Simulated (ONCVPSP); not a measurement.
# Debugging a pseudopotential input (titanium (Ti), ONCVPSP 4.0.1)

Command:

```bash
oncvpsp.x < Ti.dat > Ti.out
```

Input:

```
# ATOM AND REFERENCE CONFIGURATION
# atsym  z   nc   nv     iexc    psfile
  Ti 22.00    4    3  -116133      upf
#
#   n    l    f
    1    0    2.00
    2    0    2.00
    2    1    6.00
    3    0    2.00
    3    1    6.00
    3    2    2.00
    4    0    2.00
#
# PSEUDOPOTENTIAL AND OPTIMIZATION
# lmax
    2
#
#   l,   rc,      ep,       ncon, nbas, qcut
    0    2.65    0.00    4    8    2.30
    1    1.15    0.00    4    8    8.40
    2    1.90    0.00    3    8    9.50
#
# LOCAL POTENTIAL
# lloc, lpopt,  rc(5),   dvloc0
    4    5    4.50   -1.00
#
# VANDERBILT-KLEINMAN-BYLANDER PROJECTORs
# l, nproj, debl
    0    1    1.70
    1    1    2.70
    2    1    2.10
#
# MODEL CORE CHARGE
# icmod, fcfact, rcfact
    3    2.25    1.15
#
# LOG DERIVATIVE ANALYSIS
# epsh1, epsh2, depsh
   -3.00    5.00    0.02
#
# OUTPUT GRID
# rlmax, drl
    6.00    0.01
#
# TEST CONFIGURATIONS
# ncnf
    4
# nvcnf
#   n    l    f
    3
    3    1    6.00
    3    2    2.00
    4    0    1.00
#
    3
    3    1    6.00
    3    2    2.00
    4    0    0.00
#
    3
    3    1    6.00
    3    2    1.00
    4    0    0.00
#
    3
    3    1    6.00
    3    2    3.00
    4    0    1.00
#
```

This is an input that runs to its end, with one change: rc(5) set to 4.50 bohr. The unchanged file is no sound one. Note: ghosts flagged at negative energy: s at -225.4 eV; no localised positive-energy state flagged. A true bound ghost makes a file unfit for plane-wave use.

Task: How does the run end?

Result: The program refuses the input: "test_data: rc < rc(lloc) for l = 0. Not allowed.".

```
ONCVPSP  (Optimized Norm-Conservinng Vanderbilt PSeudopotential)
scalar-relativistic version 4.0.1

test_data: rc < rc(lloc) for l = 0.  Not allowed.
test_data: rc < rc(lloc) for l = 1.  Not allowed.
test_data: rc < rc(lloc) for l = 2.  Not allowed.
ERROR: test_data found   3 ERROR; stopping
```
